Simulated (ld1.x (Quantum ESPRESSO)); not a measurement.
## Building the PAW potential for Es (Z = 99) (Wu–Cohen, scalar-relativistic).

| Quantity | Value |
| --- | --- |
| Element | Es (Z = 99) |
| Generator | ld1.x (Quantum ESPRESSO) 7.5 |
| Type | PAW |
| Functional | Wu–Cohen |
| Relativity | scalar-relativistic |
| Frozen core | [Xe] 4f14 5d10 5f10 |
| Valence charge | 11 |
| Reference configuration | 6s2 6p6 6d1 7s2 7p0 |
| Partial waves | 6s (bound): rcut 2.00, rcutus 2.35 bohr; 7s (bound): rcut 2.00, rcutus 2.35 bohr; 6p (bound): rcut 2.10, rcutus 2.45 bohr; 7p (bound, empty): rcut 2.10, rcutus 2.45 bohr; 6d (bound): rcut 2.90, rcutus 4.00 bohr; 6d channel at 0.45 Ry: rcut 2.90, rcutus 4.00 bohr |
| Local potential | all-electron potential smoothed inside 2.65 bohr (lloc = -1) |
| Core correction | Bessel-smoothed model core, default radius (core density twice the valence density) |
| Augmentation charge | PSQ, inside the norm-conserving radii |

All-electron outer shells of the reference configuration (Wu–Cohen, scalar-relativistic, ld1.x):

| shell | level (eV) | outermost node (bohr) | outermost maximum (bohr) |
| --- | --- | --- | --- |
| 5d | -136.89 | 0.38 | 0.69 |
| 6s | -62.21 | 0.67 | 1.15 |
| 6p | -27.65 | 0.77 | 1.41 |
| 5f | -9.00 | 0.38 | 0.84 |
| 7s | -4.81 | 1.51 | 3.10 |
| 6d | -1.73 | 0.92 | 2.18 |
| 7p | -1.04 | 1.97 | 4.56 |

Calculated quality:

```
Largest excitation error                  : -460 meV (all-electron minus pseudo) for 6s2 6p6 6d1 7s0 7p0, out of 7 test configurations
Lowest eigenvalue of the overlap operator : -23.88 (d channel); it is negative, so in a basis up to 400 Ry S is not positive definite and the file is unfit for use
Density cutoff estimated by the generator : 100 Ry
```

The ghost test of this file was not conclusive. Its overlap operator is not positive definite in a basis up to 400 Ry (lowest eigenvalue s -0.21, d -23.88), so the file is unfit for use: the generalised eigenproblem breaks down once the basis is large enough, and its test numbers describe a broken file.

Generation and tests took about 3.6 s on one core of a shared server CPU.
